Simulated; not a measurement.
The numbers below are computed, except where a source is named.
The nickel ion Ni9+, 19 electrons, occupied as [Ne] 3s1 3p6 3d1 4p1 (not the ground configuration). Level of theory: scalar-relativistic Kohn-Sham, BLYP, spin-polarised, spherical densities, point nucleus; open shells are filled with parallel spins first (a radial shooting solver on a logarithmic mesh with Libxc functionals).

Unscreened Slater integrals over Kohn-Sham orbitals (cm^-1). They are taken over the spin-up orbitals.

\begin{tabular}{lr}
integral & value \\ \hline
F0(4p,4p) & 129490 \\
F2(4p,4p) & 68463 \\
F0(4p,3d) & 163420 \\
F2(4p,3d) & 46742 \\
G1(4p,3d) & 15519 \\
G3(4p,3d) & 15504 \\
F0(4p,3p) & 162550 \\
F2(4p,3p) & 47888 \\
G0(4p,3p) & 12785 \\
G2(4p,3p) & 15604 \\
F0(4p,3s) & 162550 \\
G1(4p,3s) & 14141 \\
F0(3d,3d) & 304860 \\
F2(3d,3d) & 152960 \\
F4(3d,3d) & 97855 \\
F0(3d,3p) & 296290 \\
F2(3d,3p) & 145460 \\
G1(3d,3p) & 169980 \\
G3(3d,3p) & 108820 \\
F0(3d,3s) & 297150 \\
G2(3d,3s) & 131160 \\
F0(3p,3p) & 292040 \\
F2(3p,3p) & 148020 \\
F0(3p,3s) & 292570 \\
G1(3p,3s) & 193930 \\
F0(3s,3s) & 293510 \\
\end{tabular}

Derived for the open shells (J is the average intra-shell exchange parameter used in DFT+U). 3d: Racah B = F2/49 - 5 F4/441 = 2012 cm^-1, C = 35 F4/441 = 7766 cm^-1, C/B = 3.86, F4/F2 = 0.640, J = (F2 + F4)/14 = 17920 cm^-1. 4p: J = F2/5 = 13690 cm^-1.

Run time: the run behind this took 0.2 s of wall time on one thread (processor not recorded).
